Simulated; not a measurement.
The radon ion Rn+ inside a hard spherical wall (all orbitals vanish at R), configuration held at [Hg] 6p5 and not refilled when levels cross. Calculated with a radial shooting solver on a logarithmic mesh with Libxc functionals: scalar-relativistic Kohn-Sham, PBE, spin-polarised, spherical densities, finite nucleus; open shells are filled with parallel spins first (spin-orbit coupling, left out, can overturn this in heavy ions); Fermi nuclear charge, rms radius 5.6915 fm. Eigenvalues in eV for spin up, with the zero of energy where the potential of the charges vanishes at infinity; a dash marks a level that is unbound or too diffuse for the functional's potential to be trusted. A positive occupied level is held by the wall or, in an anion where self-interaction has pushed it up, behind a barrier. The pressure on the wall is -dE/dV.

R (bohr) = free: E (hartree) -23546.9582; kinetic (hartree) 26981.324; e(5p) -137.22; e(5d) -55.693; e(6s) -31.021; e(6p) -16.257; e(7s, empty) -5.805; e(6d, empty) -; pressure (GPa) 0
R (bohr) = 15: E (hartree) -23546.9582; kinetic (hartree) 26981.324; e(5p) -137.22; e(5d) -55.693; e(6s) -31.021; e(6p) -16.257; e(7s, empty) -5.804; e(6d, empty) -4.051; pressure (GPa) < 0.0001
R (bohr) = 10: E (hartree) -23546.9582; kinetic (hartree) 26981.325; e(5p) -137.22; e(5d) -55.692; e(6s) -31.021; e(6p) -16.257; e(7s, empty) -5.735; e(6d, empty) -3.989; pressure (GPa) 0.000216
R (bohr) = 8: E (hartree) -23546.9580; kinetic (hartree) 26981.328; e(5p) -137.21; e(5d) -55.679; e(6s) -31.009; e(6p) -16.246; e(7s, empty) -5.346; e(6d, empty) -3.737; pressure (GPa) 0.0164
R (bohr) = 4: E (hartree) -23546.5985; kinetic (hartree) 26983.600; e(5p) -132.53; e(5d) -51.197; e(6s) -27.336; e(6p) -11.762; e(7s, empty) 15.472; e(6d, empty) 7.050; pressure (GPa) 94.7
R (bohr) = 3: E (hartree) -23544.6456; kinetic (hartree) 26992.930; e(5p) -121.69; e(5d) -41.099; e(6s) -16.948; e(6p) 2.563; e(7s, empty) 62.167; e(6d, empty) 31.478; pressure (GPa) 1170
R (bohr) = 2.5: E (hartree) -23540.5303; kinetic (hartree) 27010.422; e(5p) -108.34; e(5d) -28.598; e(6s) 0.131; e(6p) 25.776; e(7s, empty) 126.02; e(6d, empty) 66.159; pressure (GPa) 5180

Run times: 7 timed runs behind this needed 0.21 to 0.24 s of wall time each (median 0.23 s), on one thread (processor not recorded).
